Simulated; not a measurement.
Computed with an electronic-structure code on PBE0-D4/def2-TZVP structures; ΔE is electronic, products minus reactants. CCSD(T)/CBS adds triple-zeta CCSD(T) − MP2 to the extrapolated MP2 energy (def2 sets, frozen cores). Functionals use def2-TZVPP. B3LYP here is the variant with VWN-RPA as its local correlation; programs differ in this. For Ga, Ge outer-core shells are correlated without core-valence functions, which leaves a few kJ/mol of doubt a bond. Scalar relativity is left out up to krypton. Each species was taken in one conformer, which may not be the lowest.

Reaction (substitution at a C–C bond): `C[C@@H]1[O][Ge@@H]1[OH]` + `[SH][Ga]([Cl])[Cl]` → `C[S][Ga]([Cl])[Cl]` + `[OH][GeH]1[CH2][O]1`

| level | ΔE (kJ/mol) |
| --- | --- |
| B3LYP-D4 | 33.5 |
| MP2/def2-TZVPP | 38.3 |

Problem. What does CCSD(T)/CBS give? (Best estimate.)

Solution. Computed: +36.3 kJ/mol. The listed levels differ from it by -2.8, 2.0 kJ/mol.

Largest T1 diagnostic among the species: 0.014.

CCSD(T)/CBS has its own doubt, a few kJ/mol and more with outer-core shells, so smaller differences from it don't rank the levels.

Wall times of runs on species here (5 to 11 atoms): PBE0-D4/def2-TZVPP single point (4 runs), 3.1 to 5.5 s each; CCSD(T)/def2-TZVPP single point (4 runs), 1.7 to 4.5 min each. They ran on 2 to 4 threads of Arm Neoverse V1 or Arm Neoverse V2 (where recorded). Some hosts were shared with other jobs. The program was a development build.
